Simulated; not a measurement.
C2H4N, SMILES `C=C[NH+]` (charge 1, multiplicity 3).

Cartesian coordinates (Å):
SMILES: C=C[NH+]
```xyz
7

C     -0.9242    -0.3520    -0.1229
C      0.1576     0.5143     0.1185
N      1.3732     0.1534     0.1035
H     -1.9271     0.0544    -0.0874
H     -0.7689    -1.4015    -0.3400
H     -0.0162     1.5749     0.3369
H      2.1056    -0.5434    -0.0087
```
Charge +1, spin multiplicity 3.

**Question.** Give the CASSCF energy, the corrected energy and the weight of the reference for frozen-core fic-MRCISD+Q@CASSCF(2e,2o)/cc-pVTZ // PBE0-D3(BJ)/def2-TZVP run with an electronic-structure code.

**Answer.** 
- CASSCF energy = -132.1931 Ha
- corrected energy = -132.6955 Ha
- weight of the reference = 0.883
